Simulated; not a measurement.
Results of a calculation; reference values are marked as such.
Q: Valence configurations of the mendelevium ion Md+ (all share [Rn]). Code: a radial shooting solver on a logarithmic mesh with Libxc functionals. Model: scalar-relativistic Kohn-Sham, PBE, spin-unpolarised, spherical densities, finite nucleus; Fermi nuclear charge, rms radius 5.89 fm (estimated from 0.836 A^(1/3) + 0.57 fm). Order these by energy: 5f12 6d1 7s1; 5f12 7s2; 5f12 7s1 7p1; 5f13 7p1; 5f13 7s1; 5f12.5 6d0.5 7s1; 5f10 6d3 7s1; 5f12 7p2; 5f14; 5f13.5 7s0.5.

A: From the lowest, in eV above it: 5f13.5 7s0.5 0.000; 5f14 0.122; 5f13 7s1 0.850; 5f12.5 6d0.5 7s1 4.415; 5f13 7p1 5.436; 5f12 7s2 5.852; 5f12 6d1 7s1 8.841; 5f12 7s1 7p1 11.185; 5f12 7p2 16.714; 5f10 6d3 7s1 35.453. NIST lists [Rn] 5f13 7s1 as the ground configuration; this level of theory puts 5f13.5 7s0.5 lower, by 0.850 eV. The energies are those of spherical spin-averaged densities, not of single terms.

Timing: 10 timed runs behind this needed 0.17 to 0.19 s of wall time each (median 0.18 s), on one thread of Arm Neoverse V2. The hosts were shared with other jobs, which can slow a run.
